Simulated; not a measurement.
Polarisability of the thorium ion Th3+, [Rn] 5f1, at imaginary frequency. Method: scalar-relativistic Kohn-Sham, PBE, spin-polarised, spherical densities, finite nucleus; open shells are filled with parallel spins first (spin-orbit coupling, left out, can overturn this in heavy ions); Fermi nuclear charge, rms radius 5.7848 fm; computed with a radial shooting solver on a logarithmic mesh with Libxc functionals. Response by self-consistent Sternheimer equations with the Hartree and adiabatic LDA kernel, the relativistic mass of each level held fixed and spin-orbit coupling left out.

w (hartree)  alpha1(iw) (bohr^3)
0.00266                    14.04
0.0143                     13.74
0.0360                     12.61
0.0697                     11.13
0.118                      10.15
0.186                      9.539
0.280                      8.984
0.413                      8.227
0.605                      7.094
0.892                      5.555
1.35                       3.829
2.12                       2.289
3.59                       1.159
6.94                      0.4452
17.5                      0.1039

Static values: alpha1 = 14.05 bohr^3 (2.082 angstrom^3; uncoupled 29.16). C6 = 83.13, triple-dipole C9 = 631.4 atomic units. One-pole (London) frequency 4 C6 / (3 alpha1^2) = 0.562 hartree, against 0.844 for minus the highest occupied eigenvalue.

The calculation behind this took 2.3 s on one thread (processor not recorded).
